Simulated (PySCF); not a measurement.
# (F3Sn)2NMe: computed shieldings and shifts

(F3Sn)2NMe, CH3F6NSn2, point group C1.

Geometry (Å), atoms numbered from 1 in this order:
```xyz
13

Sn    1.880   -0.226   -0.216
F     3.229    1.122   -0.206
F     2.863   -1.834    0.081
F     1.053   -0.274   -2.016
N     0.029    0.071    0.406
C    -0.488    0.183    1.763
Sn   -1.171    0.040   -1.243
F    -1.455   -1.629   -2.128
F    -1.119    1.517   -2.453
F    -2.843    0.319   -0.321
H    -0.351   -0.744    2.344
H    -1.569    0.380    1.701
H    -0.028    1.021    2.310
```

GIAO calculations in PySCF 2.14 on the PBE0-D3(BJ)/def2-SVP structure: isolated species, scalar relativity only through the core potential, equivalent atoms averaged; basis pcSseg-1 (def2-TZVP on Sn).

Problem. Give the isotropic shieldings (ppm) with KT2, PBE0.

Solution. 
| atoms | environment | KT2 | PBE0 |
| --- | --- | --- | --- |
| F2/F3/F4/F8/F9/F10 | fluorine bonded to Sn | 287.8 | 330.6 |
| N5 | nitrogen bonded to C, 2 Sn | 154.4 | 187.4 |
| C6 | carbon bonded to N, 3 H | 140.2 | 145.6 |
| H11/H12/H13 | hydrogen on a carbon bonded to N | 27.50 | 27.81 |
| HOMO–LUMO gap (eV) | – | 2.33 | 4.74 |

Problem. And the chemical shifts, against references computed in the same way?

Solution. 
```
             atoms  nucleus, reference     KT2    PBE0
F2/F3/F4/F8/F9/F10     $^{19}$F, CFCl3  -149.3  -153.4
                N5       $^{15}$N, NH3   109.9    78.3
                C6       $^{13}$C, TMS    43.0    38.8
       H11/H12/H13        $^{1}$H, TMS    3.67    3.45
```

Problem. Which part of the shielding of F2/F3/F4/F8/F9/F10 depends on the functional?

Solution. Diamagnetic: KT2 474, PBE0 473 ppm; paramagnetic: KT2 -186, PBE0 -142 ppm. The diamagnetic part, set mainly by inner electrons, hardly moves; the paramagnetic part goes with low-lying magnetically allowed excitations and carries the spread.

Sn is described by an effective core potential, so it has no shielding of its own here; spin–orbit effects on the atoms bonded to it, which can be large, are absent, and the values of these neighbours are rough. The averaged F atoms aren't alike in the static structure (σ from 266 to 325 ppm); the average presumes fast exchange among these sites. Unscaled 19F shifts against computed CFCl3 carry errors that often reach 10 to 50 ppm. Experimental scales use liquid or dissolved standards, which lie at an offset from isolated NH3 (liquid NH3: subtract about 20 ppm).

Wall-clock times with 13 atoms in the input: PBE0/pcSseg-1 Sn:def2-TZVP NMR shielding, 62 s; KT2/pcSseg-1 Sn:def2-TZVP NMR shielding, 66 s. They ran on one thread of Arm Neoverse V2. This isn't a like-for-like benchmark. The hosts were shared, so the times are rough.
